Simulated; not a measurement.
A set of 12 reactions (silylene loss), with CCSD(T)/CBS values in kJ/mol:

```csv
reaction,ΔE
`OCB[SiH3]` → `BCO` + `[SiH2]`,218.0
`[SiH3]Br` → HBr + `[SiH2]`,327.7
`C[CH2][AlH][AlH][SiH3]` → `C[CH2][AlH][AlH2]` + `[SiH2]`,248.2
`[SiH3][O][Ge][Cl]` → `[OH][Ge][Cl]` + `[SiH2]`,332.4
`OBB[SiH3]` → `BBO` + `[SiH2]`,228.4
`C[SiH]([AlH2])N[SiH3]` → `C[SiH](N)[AlH2]` + `[SiH2]`,310.6
`[OH][GaH][Si](F)(F)F` → `[OH][GaH][F]` + `F[Si]F`,215.9
`F[CH2][SnH2][SiH3]` → `F[CH2][SnH3]` + `[SiH2]`,268.8
`[SiH3][SiH2]OBCl` → `[SiH3]OBCl` + `[SiH2]`,227.9
`C[Si]([SiH3])(Cl)Cl` → `C[SiH](Cl)Cl` + `[SiH2]`,235.5
`[BH2][SnH2][SiH2][SiH3]` → `[BH2][SnH2][SiH3]` + `[SiH2]`,247.2
`[SiH3]O[SiH2][SiH3]` → `[SiH3]O[SiH3]` + `[SiH2]`,230.7
```

Calculated with an electronic-structure code (gas phase, PBE0-D4/def2-TZVP geometries, no zero-point term in ΔE). CCSD(T)/CBS adds triple-zeta CCSD(T) − MP2 to the extrapolated MP2 energy (def2 sets, frozen cores). This one scheme is used for every species. Functionals use def2-TZVPP. B3LYP here is the variant with VWN-RPA as its local correlation; programs differ in this. def2 core potentials past Kr. For Br, Ga, Ge, Sn outer-core shells are correlated without core-valence functions, which leaves a few kJ/mol of doubt a bond. Scalar relativity is left out up to krypton. One conformer a species, not always the lowest. Close contacts that the SMILES don't draw, and that count in the energies: O···B 1.68 Å in `BCO`; H···Al 2.00 Å in `C[SiH]([AlH2])N[SiH3]`.

Question: Give the mean, mean absolute and largest difference (level minus CCSD(T)/CBS, kJ/mol) for: r2SCAN-D4, B3LYP-D4, ωB97X-V, B2PLYP, r2SCAN, HF/def2-TZVPP, MP2/def2-TZVPP, CCSD(T)/def2-TZVPP, HF/def2-QZVPP, MP2/def2-QZVPP, SCS-MP2/def2-QZVPP, HF/CBS(def2), MP2/CBS(def2), CCSD/CBS(def2). (Best estimate.)

Answer: Computed: 
```
             level   mean  mean absolute  largest
         r2SCAN-D4   21.5           21.5     26.3
          B3LYP-D4   -3.9            4.2     -8.3
           ωB97X-V    8.8            8.8     12.8
            B2PLYP   -7.4            7.4    -14.4
            r2SCAN   19.2           19.2     24.6
     HF/def2-TZVPP  -20.8           21.6    -31.6
    MP2/def2-TZVPP    7.8            8.1     15.1
CCSD(T)/def2-TZVPP   -8.0            8.0    -11.5
     HF/def2-QZVPP  -20.3           21.3    -31.5
    MP2/def2-QZVPP   12.5           12.5     19.9
SCS-MP2/def2-QZVPP    0.7            3.5     11.1
      HF/CBS(def2)  -20.3           21.3    -31.4
     MP2/CBS(def2)   15.7           15.7     24.5
    CCSD/CBS(def2)   -4.2            4.3     -6.6
```

The largest T1 diagnostic in the set is 0.015, for `F[Si]F` (customary mark 0.02).

CCSD(T)/CBS is a level of theory with its own doubt, and the functionals carry their triple-zeta basis error, so these figures describe this set and don't rank the functionals.

Wall-clock times of runs on species here (2 to 15 atoms): PBE0-D4/def2-TZVPP single point (26 runs), 0.25 to 9 s each on 2 to 4 threads, plus one NVIDIA H100 GPU for one of the runs; wB97X-V/def2-TZVPP single point (26 runs), 0.7 to 17 s each on 2 to 4 threads, plus one NVIDIA H100 GPU for one of the runs; MP2/def2-QZVPP single point (20 runs), 4.5 to 59 s each on 2 to 4 threads, plus one NVIDIA H100 GPU for one of the runs; PBE0-D4/def2-TZVP vibrational analysis (21 runs), 0.9 s to 5.5 min each on 2 to 4 threads. They ran on various AMD EPYC, Arm Neoverse and Intel Xeon processors (where recorded). Some hosts and some GPUs were shared, so the times are rough. The program was a development build.
